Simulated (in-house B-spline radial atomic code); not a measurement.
Configurations of Sg5+, with energies counted from [Rn] 5f14 (6d3/2)1. Level of theory: Dirac-Hartree-Fock, average of each configuration as written, Fermi nucleus of rms radius 5.96664 fm; calculated with a radial B-spline atomic code at the basis-set limit. Energies include first-order Breit, QED and recoil terms.

Occupations are held fixed; configurations that lie above the ionisation limit could autoionise.

```
                                               configuration  E - E(ref) (eV)  highest orbital  its <r> (bohr)
                                          [Rn] 5f14 (6d5/2)1           1.8303            6d5/2           1.849
                                          [Rn] 5f14 (7p1/2)1           12.904            7p1/2           2.671
                             [Rn] (5f5/2)6 (5f7/2)7 (6d3/2)2           29.733            6d3/2           1.728
[Xe] 4f14 5d10 5f14 6s2 (6p1/2)2 (6p3/2)3 (6d5/2)1 (10d3/2)1           87.186           10d3/2            12.2
      [Xe] 4f14 (5d3/2)3 (5d5/2)6 5f14 6s2 6p6 (6d5/2)1 10s1           270.42           10s1/2           9.281
  [Xe] (4f5/2)6 (4f7/2)7 5d10 5f14 6s2 6p6 (6d3/2)1 (6d5/2)1           767.84            6d5/2           1.795
  [Xe] (4f5/2)5 (4f7/2)8 5d10 5f14 6s2 6p6 (6d5/2)1 (8g7/2)1            845.9            8g7/2           13.95
```

Problem. Order these further configurations by energy, lowest first.
A. [Rn] (5f5/2)5 (5f7/2)8 (6d3/2)1 (8p3/2)1
B. [Rn] (5f5/2)5 (5f7/2)8 (6d5/2)1 (10f7/2)1
C. [Xe] (4f5/2)6 (4f7/2)7 5d10 5f14 6s2 6p6 (6d5/2)1 9s1
D. [Rn] 5f14 (8g9/2)1
E. [Xe] (4f5/2)5 (4f7/2)8 5d10 5f14 6s2 6p6 (6d3/2)1 (8p3/2)1

Solution. D (50.395 eV), A (69.737 eV), B (88.371 eV), C (809.3 eV), E (827.29 eV).

Problem. How far above the reference does [Xe] (4f5/2)5 (4f7/2)8 5d10 5f14 6s2 6p6 (6d3/2)1 (9p3/2)1 lie?

Solution. 835.38 eV; its least bound orbital is 9p3/2 with <r> = 7.547 bohr.

Problem. How far above the reference does [Rn] (5f5/2)6 (5f7/2)7 (6d5/2)1 (7g7/2)1 lie?

Solution. 82.228 eV; its least bound orbital is 7g7/2 with <r> = 10.26 bohr.

Problem. How far above the reference does [Rn] (5f5/2)5 (5f7/2)8 (6d3/2)1 9s1 lie?

Solution. 74.775 eV; its least bound orbital is 9s1/2 with <r> = 6.492 bohr.

Run times: 16 timed runs behind this needed 2.1 to 4.2 s of wall time each (median 3.2 s), on one thread (processor not recorded).
